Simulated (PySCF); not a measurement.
**Adding and removing an electron: AtBr**

PBE0; basis At cc-pVDZ-PP with ECP60, Br cc-pVDZ-PP with ECP10; scalar-relativistic core potentials; PySCF 2.14. Neutral (UKS): singlet (closed shell), Re = 2.588 Å, ωe = 240 cm⁻¹, De = 1.93 eV, HOMO -7.39 eV, LUMO -3.87 eV.

AtBr⁺ (UKS): doublet (π ↑), Re = 2.501 Å, ωe = 272 cm⁻¹. The energies at the minima are -679.30512 hartree for AtBr and -678.95052 for AtBr⁺.

(1) Work out the adiabatic ionisation energy, without and with harmonic zero-point energies (1 hartree = 27.2114 eV, 1 eV = 8065.5 cm⁻¹), and the change of the bond length.

Spin–orbit coupling is left out, which matters for elements this heavy, above all for dissociation energies. States were picked by a PBE0 search and need not be the measured ground states.

## Answers

(1) At PBE0: 0.35460 hartree = 9.649 eV between the minima; the zero-point term (272.0 − 240.0)/2 cm⁻¹ = +0.002 eV makes it 9.651 eV. Re changes by -8.7 pm against the neutral. Minus the HOMO energy is 7.39 eV, -2.26 eV from the value between the minima; self-interaction puts the Kohn–Sham level too high, less so with exact exchange. The electron leaves a π orbital, and the shorter bond of the ion fits an antibonding orbital, or a change in how ionic the bond is.
